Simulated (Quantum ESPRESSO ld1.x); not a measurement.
Er3+, 65 electrons, occupied as [Xe] 4f11. Method: Dirac Kohn-Sham, relativistic LDA (MacDonald-Vosko exchange, VWN5 correlation), spin-unpolarised, spherical densities, point nucleus; open shells are shared between the two j in proportion to 2j + 1; computed with ld1.x of Quantum ESPRESSO 7.5.

Normalised radial functions P(r) = r R(r) (large component), r in bohr:

| r | 4p3/2 | 5p1/2 |
|---|---|---|
| 0.001959 | 0.0073 | 0.0086 |
| 0.002244 | 0.0094 | 0.0101 |
| 0.002592 | 0.0122 | 0.0121 |
| 0.002969 | 0.0157 | 0.0144 |
| 0.003402 | 0.0201 | 0.0172 |
| 0.003928 | 0.0262 | 0.0207 |
| 0.004501 | 0.0334 | 0.0248 |
| 0.005198 | 0.0431 | 0.0301 |
| 0.005955 | 0.0546 | 0.0360 |
| 0.006823 | 0.0690 | 0.0432 |
| 0.007879 | 0.0879 | 0.0523 |
| 0.009027 | 0.1099 | 0.0625 |
| 0.01043 | 0.1383 | 0.0753 |
| 0.01194 | 0.1707 | 0.0893 |
| 0.01368 | 0.2089 | 0.1054 |
| 0.0158 | 0.2561 | 0.1246 |
| 0.01811 | 0.3068 | 0.1444 |
| 0.02091 | 0.3664 | 0.1667 |
| 0.02396 | 0.4263 | 0.1879 |
| 0.02745 | 0.4869 | 0.2080 |
| 0.0317 | 0.5469 | 0.2258 |
| 0.03632 | 0.5933 | 0.2365 |
| 0.04194 | 0.6225 | 0.2379 |
| 0.04805 | 0.6214 | 0.2262 |
| 0.05505 | 0.5822 | 0.1984 |
| 0.06358 | 0.4891 | 0.1486 |
| 0.07284 | 0.3463 | 0.0814 |
| 0.08345 | 0.1504 | -0.0032 |
| 0.09638 | -0.1044 | -0.1052 |
| 0.1104 | -0.3675 | -0.2021 |
| 0.1275 | -0.6319 | -0.2883 |
| 0.1461 | -0.8227 | -0.3359 |
| 0.1674 | -0.9092 | -0.3336 |
| 0.1933 | -0.8446 | -0.2646 |
| 0.2215 | -0.6172 | -0.1362 |
| 0.2558 | -0.2153 | 0.0499 |
| 0.293 | 0.2653 | 0.2412 |
| 0.3357 | 0.7646 | 0.4055 |
| 0.3877 | 1.2150 | 0.5023 |
| 0.4442 | 1.4874 | 0.4869 |
| 0.513 | 1.5706 | 0.3460 |
| 0.5877 | 1.4649 | 0.1123 |
| 0.6733 | 1.2297 | -0.1798 |
| 0.7776 | 0.9151 | -0.4963 |
| 0.8909 | 0.6234 | -0.7496 |
| 1.029 | 0.3700 | -0.9271 |
| 1.179 | 0.2013 | -0.9902 |
| 1.351 | 0.0969 | -0.9551 |
| 1.56 | 0.0386 | -0.8335 |
| 1.787 | 0.0138 | -0.6709 |
| 2.064 | 0.0039 | -0.4848 |
| 2.364 | 0.0010 | -0.3241 |
| 2.709 | 0.0002 | -0.1957 |
| 3.128 | 0.0000 | -0.1013 |
| 3.584 | 0.0000 | -0.0477 |
| 4.139 | 0.0000 | -0.0183 |
| 4.742 | 0.0000 | -0.0063 |

4p3/2: eigenvalue -333.68 eV, 2 radial nodes at r = 0.0911, 0.272 bohr, <r> = 0.549 bohr, 90 % of the charge inside 0.799 bohr. 5p1/2: eigenvalue -59.714 eV, 3 radial nodes at r = 0.0831, 0.247, 0.621 bohr, <r> = 1.37 bohr, 90 % of the charge inside 2.00 bohr.

The run behind this took 0.72 s (wall time) on one thread (processor not recorded).
